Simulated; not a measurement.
Species: the protactinium ion Pa4+. Configuration: [Rn] 5f1 (the NIST ground configuration).

Calculated with a radial shooting solver on a logarithmic mesh with Libxc functionals: scalar-relativistic Kohn-Sham, PBE, spin-polarised, spherical densities, finite nucleus; open shells are filled with parallel spins first (spin-orbit coupling, left out, can overturn this in heavy ions); Fermi nuclear charge, rms radius 5.6995 fm.

Energy parts (hartree):
part                       energy
total                 -27188.1191
kinetic                31792.9564
electron-nucleus      -68541.5553
Hartree                10021.7648
exchange-correlation    -461.2850

Orbitals (lengths in bohr, moments of r in powers of bohr):
| orbital | occ. | eigenvalue (hartree) | <1/r> |
|---|---|---|---|
| 1s down | 1 | -4149.972 | 120.2 |
| 1s up | 1 | -4149.972 | 120.2 |
| 2s up | 1 | -773.9361 | 28.33 |
| 2s down | 1 | -773.9360 | 28.33 |
| 2p up | 3 | -646.0461 | 23.82 |
| 2p down | 3 | -646.0460 | 23.82 |
| 3s up | 1 | -195.7222 | 10.46 |
| 3s down | 1 | -195.7189 | 10.46 |
| 3p up | 3 | -160.0956 | 9.182 |
| 3p down | 3 | -160.0922 | 9.182 |
| 3d up | 5 | -128.5513 | 8.530 |
| 3d down | 5 | -128.5487 | 8.530 |
| 4s up | 1 | -50.54655 | 4.559 |
| 4s down | 1 | -50.54436 | 4.558 |
| 4p up | 3 | -38.89521 | 4.023 |
| 4p down | 3 | -38.89340 | 4.023 |
| 4d up | 5 | -26.95471 | 3.634 |
| 4d down | 5 | -26.95276 | 3.634 |
| 4f up | 7 | -14.23495 | 3.287 |
| 4f down | 7 | -14.23178 | 3.287 |
| 5s up | 1 | -12.21912 | 2.044 |
| 5s down | 1 | -12.20777 | 2.046 |
| 5p up | 3 | -8.64100 | 1.767 |
| 5p down | 3 | -8.62541 | 1.769 |
| 5d up | 5 | -4.81608 | 1.463 |
| 5d down | 5 | -4.79561 | 1.464 |
| 6s up | 1 | -2.99862 | 0.8908 |
| 6s down | 1 | -2.97571 | 0.8891 |
| 6p up | 3 | -2.09146 | 0.7318 |
| 6p down | 3 | -2.07313 | 0.7292 |
| 5f up | 1 | -1.40659 | 0.9428 |
| 5f down | 0 | -1.38404 | 0.9406 |
| 6d up | 0 | -1.18691 | 0.5329 |
| 6d down | 0 | -1.17594 | 0.5297 |
| 7s up | 0 | -1.09929 | 0.4149 |
| 7s down | 0 | -1.09213 | 0.4138 |

The highest occupied level is 5f up at -38.275 eV. The electron density at the nucleus is 6.298e+06 e/bohr^3 (large components only). The density falls to 0.001 e/bohr^3 at r = 3.46 bohr. Spin moment in Bohr magnetons: 1. The spin density at the nucleus is -3.161 e/bohr^3 (1s 0.011, 2s -0.216, 3s -1.965, 4s 1.944, 5s -9.417, 6s 6.482). For comparison, the ionisation energy in NIST's Atomic Spectra Database is 44.3 eV (theoretical). In exact Kohn-Sham theory the highest level is minus the ionisation energy, but local and semilocal functionals leave it too shallow, through self-interaction and a potential that decays too fast; potentials with the right tail come closer.

The run behind this took 0.35 s on one thread (processor not recorded).
